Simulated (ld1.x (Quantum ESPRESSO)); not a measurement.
PBEsol TM dataset for dysprosium (Dy), scalar-relativistic all-electron reference.

- Element: dysprosium (Dy)
- Generator: ld1.x (Quantum ESPRESSO) 7.5
- Type: norm-conserving Troullier–Martins (Kleinman–Bylander form)
- Functional: PBEsol
- Relativity: scalar-relativistic
- Frozen core: [Kr] 4d10
- Valence charge: 20
- Reference configuration: 4f9 5s2 5p6 5d1 6s2 6p0
- Partial waves: 5s (bound): rc 1.35 bohr; 5p (bound): rc 2.40 bohr; 5d (bound): rc 2.10 bohr; 4f (bound): rc 0.80 bohr
- Local potential: all-electron potential smoothed inside 0.65 bohr (lloc = -1)
- Core correction: Bessel-smoothed model core, default radius (core density twice the valence density)

Occupied shells without a wave of their own: 6s. They enter only through the test configuration that unscreens the potential, and ld1.x also counts them in the model core charge.

All-electron outer shells of the reference configuration (PBEsol, scalar-relativistic, ld1.x):

| shell | level (eV) | outermost node (bohr) | outermost maximum (bohr) |
| --- | --- | --- | --- |
| 4p | -298.58 | 0.28 | 0.51 |
| 4d | -159.95 | 0.26 | 0.53 |
| 5s | -52.86 | 0.63 | 1.14 |
| 5p | -28.53 | 0.67 | 1.30 |
| 4f | -9.22 | – | 0.53 |
| 6s | -4.29 | 1.54 | 3.27 |
| 5d | -2.33 | 0.76 | 1.91 |
| 6p | -1.31 | 1.86 | 4.47 |

Task: Does the generator finish with these settings?

Result: No. ld1.x (Quantum ESPRESSO) 7.5 stopped with "run_pseudo: Errors in PS-KS equation": the pseudo-atom solver did not find the valence states with the expected number of nodes, which is the usual sign of a ghost state. Before that it printed "Warning: n=2, l=0 expected 1 nodes, found 3".

Time and hardware: the run behind this lasted 0.97 s of wall time on one thread (processor not recorded).
